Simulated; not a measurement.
BrCs, singlet, at a GFN2-xTB geometry (such geometries of metal compounds can be far from the true shape) (core potentials on Cs).

Here is a job for the program.
Input:
```yaml
crystal:
  periodic: [false, false, false]
  atoms:
    - {symbol: Cs, position_ang: [-0.00000000, -0.00000000, -1.19249768]}
    - {symbol: Br, position_ang: [0.00000000, 0.00000000, 1.87392493]}
basis:
  gaussian:
    orbitals: def2-SVP
hamiltonian:
  xc: hf
magnetization: {spin_polarized: false}
correlation: {active_space: {window: {electrons: 2, orbitals: 3}}}
```

Question: What does this run give for the number of basis functions, total energy?

Answer: 
```json
{
  "number_of_basis_functions": "56",
  "total_energy": "-2592.0580 Eh"
}
```
